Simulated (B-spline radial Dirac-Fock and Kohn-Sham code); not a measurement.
What relativity does to the binding energies of Cm⁵⁶⁺

System: Cm⁵⁶⁺, configuration 1s2 2s2 2p6 3s2 3p6 3d10 4s2 4p6 4d4.

Both columns are ΔSCF binding energies of the configuration average from a B-spline atomic structure program: non-relativistic Hartree-Fock with a point nucleus, and Dirac-Fock with a finite nucleus and the Coulomb interaction alone, averaged over the two j levels with weights 2j+1.

| shell | Hartree-Fock (eV) | Dirac-Fock (eV) | shift (eV) | shift (%) |
| --- | --- | --- | --- | --- |
| 1s | 113450.2 | 132212.2 | +18762.00 | +16.54 |
| 2s | 22514.4 | 27767.8 | +5253.46 | +23.33 |
| 2p | 21888.0 | 23731.1 | +1843.04 | +8.42 |
| 3s | 7950.2 | 9377.4 | +1427.25 | +17.95 |
| 3p | 7652.1 | 8224.6 | +572.47 | +7.48 |
| 3d | 7108.8 | 7112.9 | +4.09 | +0.06 |
| 4s | 3835.6 | 4335.1 | +499.42 | +13.02 |
| 4p | 3689.0 | 3901.1 | +212.17 | +5.75 |
| 4d | 3450.4 | 3473.4 | +23.00 | +0.67 |

Relativity binds 1s, 2s, 2p, 3s, 3p, 3d, 4s, 4p, 4d more strongly, among those listed most of all 2s in relative terms.

Values without a named source are computed, but for edge energies of neutral atoms, which are taken from tables.
